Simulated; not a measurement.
Cd4+, 44 electrons, occupied as [Kr] 4d8.

Method: scalar-relativistic Kohn-Sham, LDA (Slater exchange, Perdew-Wang correlation), spin-polarised, spherical densities, point nucleus; open shells are filled with parallel spins first (spin-orbit coupling, left out, can overturn this in heavy ions); computed with a radial shooting solver on a logarithmic mesh with Libxc functionals.

Energy parts (hartree):
total: -5585.24206
kinetic: 5810.65986
electron-nucleus: -13421.85614
Hartree: 2173.40711
exchange-correlation: -147.45289

Orbitals (lengths in bohr, moments of r in powers of bohr; <r^-3> diverges for s and p1/2):
\begin{tabular}{lrrrr}
orbital & occ. & eigenvalue (hartree) & <r^4> & <r^-3> \\ \hline
1s up & 1 & -975.6516 & 4.077e-06 & - \\
1s down & 1 & -975.6512 & 4.077e-06 & - \\
2s up & 1 & -146.6267 & 0.0007196 & - \\
2s down & 1 & -146.6096 & 0.0007195 & - \\
2p up & 3 & -131.8587 & 0.0005156 & 4063 \\
2p down & 3 & -131.8452 & 0.0005156 & 4064 \\
3s up & 1 & -28.95895 & 0.03323 & - \\
3s down & 1 & -28.94711 & 0.03319 & - \\
3p up & 3 & -24.11543 & 0.03535 & 735.4 \\
3p down & 3 & -24.10262 & 0.03529 & 735.5 \\
3d up & 5 & -16.51482 & 0.03318 & 100.9 \\
3d down & 5 & -16.49793 & 0.03310 & 100.9 \\
4s up & 1 & -5.88692 & 1.094 & - \\
4s down & 1 & -5.82653 & 1.095 & - \\
4p up & 3 & -4.44042 & 1.586 & 130.7 \\
4p down & 3 & -4.37951 & 1.593 & 130.9 \\
4d up & 5 & -2.33217 & 4.125 & 12.32 \\
4d down & 3 & -2.27430 & 4.248 & 12.25 \\
\end{tabular}

The highest occupied level is 4d down at -61.887 eV. For comparison, the ionisation energy in NIST's Atomic Spectra Database is 68 eV (theoretical). In exact Kohn-Sham theory the highest level is minus the ionisation energy, but local and semilocal functionals leave it too shallow, through self-interaction and a potential that decays too fast; potentials with the right tail come closer. Summed over all electrons, <r^2> = 22.92 bohr^2, which gives a Langevin (diamagnetic) susceptibility term of -18.2 x 10^-6 cm^3/mol. Spin moment in Bohr magnetons: 2.

Run time: the calculation behind this took 0.22 s of wall time on one thread of Intel Xeon Platinum 8375C. The host was shared with other jobs.
